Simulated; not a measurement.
All-electron atom: Ni in [Ar] 3d8 4s2.

All-electron calculation, Dirac Kohn-Sham, OLYP, spin-unpolarised, spherical densities, point nucleus; open shells are shared between the two j in proportion to 2j + 1. Program: a radial shooting solver on a logarithmic mesh with Libxc functionals.

Energy parts (Ry):
total: -3042.41477
kinetic: 3091.71697
electron-nucleus: -7310.03097
Hartree: 1303.85137
exchange-correlation: -127.95214

Orbitals (lengths in bohr, moments of r in powers of bohr; r(90%) holds 90 % of the orbital's charge):
| orbital | occ. | eigenvalue (Ry) | <r^2> | r(90%) | <1/r> | <r> |
|---|---|---|---|---|---|---|
| 1s1/2 | 2 | -603.3519 | 0.003936 | 0.0966 | 28.09 | 0.05409 |
| 2s1/2 | 2 | -72.21813 | 0.07067 | 0.379 | 6.101 | 0.2446 |
| 2p1/2 | 2 | -63.00910 | 0.05578 | 0.349 | 6.051 | 0.2130 |
| 2p3/2 | 4 | -61.72400 | 0.05735 | 0.354 | 5.926 | 0.2162 |
| 3s1/2 | 2 | -8.17714 | 0.6318 | 1.11 | 1.924 | 0.7395 |
| 3p1/2 | 2 | -5.36783 | 0.7019 | 1.19 | 1.793 | 0.7710 |
| 3p3/2 | 4 | -5.20569 | 0.7203 | 1.21 | 1.763 | 0.7810 |
| 3d3/2 | 3.2 | -0.66561 | 1.344 | 1.75 | 1.374 | 0.9969 |
| 3d5/2 | 4.8 | -0.64782 | 1.367 | 1.77 | 1.365 | 1.005 |
| 4s1/2 | 2 | -0.39041 | 9.565 | 4.43 | 0.4607 | 2.846 |
| 4p1/2 | 0 | -0.08475 | 29.03 | 8.00 | 0.2749 | 4.852 |
| 4p3/2 | 0 | -0.08175 | 30.04 | 8.12 | 0.2694 | 4.939 |

The highest occupied level is 4s1/2 at -5.312 eV. Summed over all electrons, <r^2> = 36.03 bohr^2, which gives a Langevin (diamagnetic) susceptibility term of -28.5 x 10^-6 cm^3/mol. The density falls to 0.001 e/bohr^3 at r = 4.32 bohr.

The calculation behind this took 0.12 s of wall time on one thread (processor not recorded).
